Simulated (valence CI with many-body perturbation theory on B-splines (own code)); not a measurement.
# Lr²⁰⁺: electric-dipole lines

Computed by relativistic CI+MBPT: five valence electrons over a frozen Dirac-Fock core [Xe] 4f14 5d10, radial functions for each j: 7 s, 7 p, 7 d, 7 f, 4 g, 2 h, with the one-electron correlation potential Σ1 (screened to all orders), the two-electron term Σ2, the three-electron term Σ3, Breit, model QED; selected single and double excitations, second order for the rest, scaled by the run's own slope (own B-spline code, finite nucleus).

No measured levels were compared; by estimate terms of the open shell hold to a few per cent of their energy, and close levels can change places. Among the levels kept, up to 1500 cm⁻¹ of a level comes from second order outside the variational space, and about a tenth of that is noise between levels of different J, which matters for small intervals.

Lines 151 to 200 of 525 in falling wavelength, among levels below 35.765 eV, chosen from the strongest by gf and those to the six lowest levels. Wavelengths and rates use the calculated energies, so an error of 2000 cm⁻¹ moves a line at 570.6 Å by 1.1 % and its rate by three times that or more. Electric multipoles are in the length gauge, E1 and E2 with the static RPA response of the core. Weak lines are less certain than strong ones. Lines between different terms over intervals too small for the method are left out, as are lines whose strength nearly cancels. Where a level lies close to another of its J and parity, the split of strength between their lines is uncertain. The highest levels of a list are the least certain.

Levels are named by their leading jj configuration (3d3/2^4 stands for four electrons in 3d with j = 3/2), which in mixed levels can hold well under half, so a name can repeat and another be missing. Letters in brackets count levels of one name in rising energy.

| λ vac (Å) | Upper | Lower | A (s⁻¹) | S (a.u.) with core polarisation | S without |
| --- | --- | --- | --- | --- | --- |
| 570.6 | (5f5/2^2 5f7/2^2 6s) J=15/2 [f] | (5f5/2 5f7/2^2 6s^2) J=17/2 | 6.49e+06 | 9.51e-03 | 1.38e-02 |
| 570.5 | (5f5/2^2 5f7/2^2 6s) J=7/2 [b] | (5f5/2^2 5f7/2 6s^2) J=7/2 [b] | 3.91e+06 | 2.87e-03 | 4.18e-03 |
| 570.1 | (5f5/2^3 5f7/2 6s) J=7/2 [c] | (5f5/2^3 6s^2) J=5/2 | 2.60e+05 | 1.90e-04 | 2.69e-04 |
| 569.4 | (5f5/2 5f7/2^3 6s) J=13/2 [b] | (5f5/2 5f7/2^2 6s^2) J=11/2 [b] | 3.78e+06 | 4.82e-03 | 7.00e-03 |
| 568.6 | (5f5/2^2 5f7/2^2 6s) J=9/2 [e] | (5f5/2^2 5f7/2 6s^2) J=9/2 [b] | 1.01e+06 | 9.15e-04 | 1.34e-03 |
| 568.0 | (5f5/2 5f7/2^3 6s) J=9/2 [d] | (5f7/2^3 6s^2) J=9/2 | 4.53e+06 | 4.10e-03 | 5.99e-03 |
| 567.4 | (5f5/2^3 5f7/2 6s) J=13/2 [c] | (5f5/2^2 5f7/2 6s^2) J=13/2 | 2.25e+05 | 2.84e-04 | 4.13e-04 |
| 567.3 | (5f5/2^2 5f7/2^2 6s) J=9/2 [l] | (5f5/2 5f7/2^2 6s^2) J=9/2 [b] | 3.00e+06 | 2.71e-03 | 3.91e-03 |
| 565.3 | (5f5/2 5f7/2^3 6s) J=7/2 [a] | (5f5/2 5f7/2^2 6s^2) J=7/2 [b] | 2.26e+06 | 1.61e-03 | 2.34e-03 |
| 565.1 | (5f5/2^2 5f7/2^2 6s) J=13/2 [f] | (5f5/2 5f7/2^2 6s^2) J=11/2 [a] | 7.64e+05 | 9.52e-04 | 1.39e-03 |
| 564.9 | (5f5/2^2 5f7/2^2 6s) J=11/2 [g] | (5f5/2 5f7/2^2 6s^2) J=11/2 [a] | 1.81e+06 | 1.93e-03 | 2.81e-03 |
| 564.8 | (5f5/2^2 5f7/2^2 6s) J=9/2 [i] | (5f5/2 5f7/2^2 6s^2) J=7/2 [a] | 3.38e+06 | 3.00e-03 | 4.37e-03 |
| 563.8 | (5f5/2^2 5f7/2^2 6s) J=15/2 [a] | (5f5/2^2 5f7/2 6s^2) J=13/2 | 1.80e+05 | 2.54e-04 | 3.76e-04 |
| 562.3 | (5f5/2^2 5f7/2^2 6s) J=13/2 [h] | (5f7/2^3 6s^2) J=15/2 | 1.57e+06 | 1.93e-03 | 2.79e-03 |
| 562.2 | (5f5/2^3 5f7/2 6s) J=3/2 [b] | (5f5/2^3 6s^2) J=5/2 | 3.14e+06 | 1.10e-03 | 1.58e-03 |
| 561.5 | (5f5/2^2 5f7/2^2 6s) J=9/2 [f] | (5f5/2^2 5f7/2 6s^2) J=9/2 [b] | 1.34e+06 | 1.18e-03 | 1.72e-03 |
| 561.4 | (5f5/2 5f7/2^3 6s) J=9/2 [a] | (5f5/2 5f7/2^2 6s^2) J=11/2 [b] | 1.18e+06 | 1.03e-03 | 1.50e-03 |
| 559.8 | (5f5/2^3 5f7/2 6s) J=5/2 [c] | (5f5/2^3 6s^2) J=5/2 | 3.84e+06 | 1.99e-03 | 2.90e-03 |
| 558.6 | (5f5/2^2 5f7/2^2 6s) J=11/2 [f] | (5f5/2 5f7/2^2 6s^2) J=9/2 [a] | 1.58e+06 | 1.63e-03 | 2.36e-03 |
| 557.9 | (5f5/2 5f7/2^3 6s) J=13/2 [d] | (5f7/2^3 6s^2) J=15/2 | 8.45e+05 | 1.01e-03 | 1.47e-03 |
| 557.3 | (5f5/2 5f7/2^3 6s) J=17/2 | (5f5/2 5f7/2^2 6s^2) J=17/2 | 1.90e+06 | 2.92e-03 | 4.23e-03 |
| 557.2 | (5f5/2^2 5f7/2^2 6s) J=9/2 [j] | (5f5/2 5f7/2^2 6s^2) J=7/2 [a] | 3.32e+06 | 2.83e-03 | 4.14e-03 |
| 556.3 | (5f5/2^2 5f7/2^2 6s) J=17/2 [d] | (5f5/2 5f7/2^2 6s^2) J=15/2 | 6.07e+05 | 9.29e-04 | 1.34e-03 |
| 556.2 | (5f5/2^3 5f7/2 6s) J=7/2 [d] | (5f5/2^2 5f7/2 6s^2) J=7/2 [a] | 2.23e+06 | 1.52e-03 | 2.21e-03 |
| 555.9 | (5f5/2 5f7/2^3 6s) J=9/2 [a] | (5f5/2 5f7/2^2 6s^2) J=9/2 [b] | 1.95e+06 | 1.66e-03 | 2.39e-03 |
| 555.6 | (5f5/2^2 5f7/2^2 6s) J=11/2 [j] | (5f5/2 5f7/2^2 6s^2) J=11/2 [b] | 2.40e+06 | 2.44e-03 | 3.56e-03 |
| 554.7 | (5f5/2 5f7/2^3 6s) J=1/2 | (5f5/2 5f7/2^2 6s^2) J=1/2 | 5.21e+06 | 8.77e-04 | 1.28e-03 |
| 553.6 | (5f5/2^2 5f7/2^2 6s) J=7/2 [a] | (5f5/2^2 5f7/2 6s^2) J=5/2 [a] | 2.15e+06 | 1.44e-03 | 2.09e-03 |
| 552.8 | (5f5/2 5f7/2^3 6s) J=11/2 [a] | (5f5/2 5f7/2^2 6s^2) J=11/2 [b] | 1.06e+06 | 1.06e-03 | 1.53e-03 |
| 552.0 | (5f5/2^2 5f7/2^2 6s) J=5/2 [a] | (5f5/2^2 5f7/2 6s^2) J=5/2 [a] | 3.71e+06 | 1.85e-03 | 2.70e-03 |
| 551.9 | (5f5/2 5f7/2^3 6s) J=7/2 [a] | (5f5/2 5f7/2^2 6s^2) J=5/2 [a] | 1.66e+06 | 1.10e-03 | 1.63e-03 |
| 551.2 | (5f5/2^2 5f7/2^2 6s) J=9/2 [j] | (5f5/2 5f7/2^2 6s^2) J=9/2 [a] | 2.07e+06 | 1.71e-03 | 2.49e-03 |
| 551.2 | (5f5/2^2 5f7/2^2 6s) J=11/2 [g] | (5f5/2 5f7/2^2 6s^2) J=9/2 [a] | 1.17e+06 | 1.16e-03 | 1.70e-03 |
| 551.1 | (5f5/2^2 5f7/2^2 6s) J=9/2 [m] | (5f5/2 5f7/2^2 6s^2) J=7/2 [b] | 4.78e+06 | 3.95e-03 | 5.73e-03 |
| 550.2 | (5f5/2^2 5f7/2^2 6s) J=9/2 [f] | (5f5/2^2 5f7/2 6s^2) J=11/2 [b] | 2.04e+06 | 1.68e-03 | 2.42e-03 |
| 548.6 | (5f5/2^2 5f7/2^2 6s) J=3/2 [f] | (5f5/2 5f7/2^2 6s^2) J=3/2 [b] | 3.48e+06 | 1.13e-03 | 1.66e-03 |
| 547.4 | (5f5/2 5f7/2^3 6s) J=11/2 [a] | (5f5/2 5f7/2^2 6s^2) J=9/2 [b] | 1.16e+06 | 1.13e-03 | 1.64e-03 |
| 546.9 | (5f5/2^2 5f7/2^2 6s) J=13/2 [g] | (5f5/2 5f7/2^2 6s^2) J=11/2 [b] | 6.55e+06 | 7.41e-03 | 1.08e-02 |
| 546.6 | (5f5/2^2 5f7/2^2 6s) J=5/2 [i] | (5f5/2 5f7/2^2 6s^2) J=5/2 [a] | 5.83e+06 | 2.82e-03 | 4.11e-03 |
| 544.7 | (5f5/2^2 5f7/2^2 6s) J=5/2 [d] | (5f5/2^2 5f7/2 6s^2) J=7/2 [b] | 4.32e+06 | 2.07e-03 | 2.98e-03 |
| 543.9 | (5f5/2 5f7/2^3 6s) J=5/2 [c] | (5f5/2 5f7/2^2 6s^2) J=3/2 [b] | 4.05e+06 | 1.93e-03 | 2.81e-03 |
| 543.9 | (5f5/2^2 5f7/2^2 6s) J=7/2 [i] | (5f5/2 5f7/2^2 6s^2) J=7/2 [a] | 2.65e+06 | 1.68e-03 | 2.46e-03 |
| 541.8 | (5f5/2 5f7/2^3 6s) J=15/2 [c] | (5f5/2 5f7/2^2 6s^2) J=13/2 [b] | 3.00e+06 | 3.76e-03 | 5.51e-03 |
| 540.9 | (5f5/2^2 5f7/2^2 6s) J=7/2 [e] | (5f5/2^2 5f7/2 6s^2) J=5/2 [b] | 1.67e+06 | 1.04e-03 | 1.53e-03 |
| 540.7 | (5f5/2^2 5f7/2^2 6s) J=17/2 [b] | (5f5/2^2 5f7/2 6s^2) J=15/2 | 2.53e+06 | 3.55e-03 | 5.16e-03 |
| 539.8 | (5f5/2^2 5f7/2^2 6s) J=11/2 [b] | (5f5/2^2 5f7/2 6s^2) J=9/2 [a] | 7.35e+05 | 6.85e-04 | 9.95e-04 |
| 538.2 | (5f5/2^2 5f7/2^2 6s) J=9/2 [b] | (5f5/2^2 5f7/2 6s^2) J=9/2 [a] | 3.09e+06 | 2.37e-03 | 3.45e-03 |
| 538.0 | (5f5/2^2 5f7/2^2 6s) J=13/2 [a] | (5f5/2^2 5f7/2 6s^2) J=13/2 | 4.13e+05 | 4.44e-04 | 6.46e-04 |
| 537.9 | (5f5/2 5f7/2^3 6s) J=13/2 [c] | (5f5/2 5f7/2^2 6s^2) J=11/2 [b] | 2.06e+06 | 2.22e-03 | 3.23e-03 |
| 537.4 | (5f5/2^2 5f7/2^2 6s) J=5/2 [b] | (5f5/2^2 5f7/2 6s^2) J=3/2 [a] | 2.17e+06 | 9.96e-04 | 1.45e-03 |

Run time: the run behind this took 30 min of wall time on one thread of Intel Xeon at 2.3 GHz. The host was shared, so the time is rough.
